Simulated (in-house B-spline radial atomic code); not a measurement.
Ionisation energies along the 16-electron series, configuration [Ne] 3s2 3p4, as differences of self-consistent energies. Dirac energy differences include first-order Breit, QED and recoil terms. NIST's values go from ground level to ground level; the uncertainty of those that are theory runs from under 0.1 % in few-electron ions to several per cent in heavy many-electron ones. Computed with an all-electron radial atomic-structure program (B-spline basis): Dirac-Hartree-Fock, average of the configuration, finite nuclei.

```tsv
ion	configuration after	ionisation energy (eV)	IE/(q+1)² (eV)	Breit and QED recoil part (eV)	tabulated value (eV)	tabulated kind	computed minus tabulated (eV)
Bk81+	[Ne] 3s2 3p3	11828.6	1.7592	-21.629	11380	tabulated theory	449
Cf82+	[Ne] 3s2 3p3	12130.6	1.7609	-22.52	11650	tabulated theory	481
Es83+	[Ne] 3s2 3p3	12437.5	1.7627	-23.442	11930	tabulated theory	507
Fm84+	[Ne] 3s2 3p3	?	?	?	?	tabulated theory	?
Md85+	[Ne] 3s2 3p3	?	?	?	?	tabulated theory	?
No86+	[Ne] 3s2 3p3	13388.3	1.7688	-26.409	12800	tabulated theory	588
Lr87+	[Ne] 3s2 3p3	?	?	?	?	tabulated theory	?
Rf88+	[Ne] 3s2 3p3	14048.2	1.7735	-28.565	13400	tabulated theory	648
Db89+	[Ne] 3s2 3p3	14386.2	1.7761	-29.7	13700	tabulated theory	686
Sg90+	[Ne] 3s2 3p3	14729.8	1.7787	-30.876	14000	tabulated theory	730
```

Q: Fill in the row of Fm84+.

A: ionisation energy (eV): 12749.3; IE/(q+1)² (eV): 1.7646; Breit and QED recoil part (eV): -24.397; tabulated value (eV): 12220; computed minus tabulated (eV): 529.

Q: Fill in the row of Md85+.

A: ionisation energy (eV): 13066.2; IE/(q+1)² (eV): 1.7667; Breit and QED recoil part (eV): -25.386; tabulated value (eV): 12500; computed minus tabulated (eV): 566.

Q: Fill in the row of Lr87+.

A: ionisation energy (eV): 13715.6; IE/(q+1)² (eV): 1.7711; Breit and QED recoil part (eV): -27.468; tabulated value (eV): 13090; computed minus tabulated (eV): 626.

Where a p, d or f electron is removed, the computed value is a mean over both j, so it misses the tabulated one by a part of the spin-orbit splitting; averaging over terms and missing correlation add to the gap, relatively most at low charge.

Cost: 20 timed runs behind this needed 0.18 to 0.74 s of wall time each (median 0.42 s), on one thread (processor not recorded).
